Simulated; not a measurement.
Results of a calculation; reference values are marked as such.
Species: Ge. Configuration: [Ar] 3d10 4s1 4p3 (not the ground configuration). Code: a radial shooting solver on a logarithmic mesh with Libxc functionals. Model: scalar-relativistic Kohn-Sham, SCAN, spin-polarised, spherical densities, finite nucleus; open shells are filled with parallel spins first; meta-GGA in the generalised Kohn-Sham scheme; Fermi nuclear charge, rms radius 4.0742 fm.

Normalised radial functions P(r) = r R(r), r in bohr:

| r | 3p up |
|---|---|
| 0.003572 | 0.0051 |
| 0.005415 | 0.0110 |
| 0.008142 | 0.0232 |
| 0.01234 | 0.0487 |
| 0.01856 | 0.0980 |
| 0.02814 | 0.1903 |
| 0.04265 | 0.3418 |
| 0.06414 | 0.5392 |
| 0.09723 | 0.7021 |
| 0.1462 | 0.6224 |
| 0.2216 | 0.0799 |
| 0.3333 | -0.7793 |
| 0.5053 | -1.3325 |
| 0.7659 | -1.0848 |
| 1.152 | -0.4810 |
| 1.746 | -0.1030 |
| 2.626 | -0.0097 |
| 3.98 | -0.0002 |
| 5.985 | 0.0000 |
| 9.073 | 0.0000 |

3p up: eigenvalue -119.92 eV, 1 radial node at r = 0.231 bohr, <r> = 0.647 bohr, 90 % of the charge inside 0.994 bohr.

Empty levels of this run are not shown, since the potential may be unsettled where no density lies.

Cost: the calculation behind this needed 0.19 s of wall time on one thread (processor not recorded).
